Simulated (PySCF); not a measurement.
C3H8BNO.
Bonds: N1–B2, B2–O3, O3–C4, C4–C5, C5–C6, C4–C6. Hydrogens: H7, H8 on N1; H9 on B2; H10 on C4; H11, H12 on C5; H13, H14 on C6.

Computed by this run: PySCF, PBE0-D3(BJ)/def2-SVP geometry optimisation, gas phase; density fitting, grid level 1; the optimiser is geomeTRIC in internal coordinates, started from a GFN2-xTB structure with every atom displaced at random (about 0.01 Å).

Geometry at step 2:
```
atom  x, y, z in Å
N1      2.1879   -0.2853   -0.2261
B2      1.5970    0.8987    0.2373
O3      0.2581    1.1882    0.1559
C4     -0.6188    0.2990   -0.4463
C5     -2.0075    0.2453    0.0879
C6     -1.0752   -0.9169    0.3028
H7      1.6584   -1.0512   -0.6201
H8      3.1766   -0.4651   -0.1288
H9      2.2844    1.7443    0.7606
H10    -0.4923    0.2098   -1.5336
H11    -2.8405    0.1405   -0.6117
H12    -2.2093    0.8877    0.9489
H13    -0.6745   -1.0549    1.3108
H14    -1.2488   -1.8475   -0.2459
```

Task: What forces act on the atoms?

Result: 
| atom | Fx (eV/Å) | Fy (eV/Å) | Fz (eV/Å) |
| --- | --- | --- | --- |
| N1 | -0.205 | -0.002 | -0.032 |
| B2 | 0.108 | 0.168 | 0.157 |
| O3 | 0.070 | -0.191 | -0.079 |
| C4 | -0.056 | 0.055 | -0.038 |
| C5 | -0.017 | 0.034 | -0.007 |
| C6 | 0.016 | -0.082 | 0.056 |
| H7 | 0.019 | -0.041 | -0.024 |
| H8 | -0.027 | 0.021 | -0.001 |
| H9 | 0.039 | 0.025 | -0.015 |
| H10 | 0.026 | -0.005 | 0.004 |
| H11 | 0.014 | -0.010 | -0.006 |
| H12 | 0.012 | -0.008 | 0.003 |
| H13 | 0.007 | 0.019 | -0.005 |
| H14 | -0.006 | 0.016 | -0.013 |

The largest, 0.25 eV/Å, acts on B2; the rms over all components is 0.066 eV/Å. The forces sum to zero within rounding, as they must for an isolated molecule in no field.

Task: Give the force on B2 in Eh/bohr and in nN.

Result: 0.254 eV/Å ÷ 51.422 = 0.00494 Eh/bohr, and 0.254 eV/Å × 1.602 = 0.41 nN.

Task: How far is this geometry from the end of the optimisation?

Result: 0.005 eV above it, and 0.022 Å rms away after alignment. The bonds farthest from their final lengths, with half the difference of the two atoms' forces along the bond (positive lengthens):

```csv
bond,now (Å),final (Å),force along bond (eV/Å)
C4–C6,1.499,1.501,+0.07
```

The angle farthest from its final value is N1–B2–O3, 124.7° against 122.9°.

The cost below is that of the whole optimisation. On one thread, Arm Neoverse V1 (aarch64) (shared host), this took 31 s and 0.49 GiB of memory at its peak.
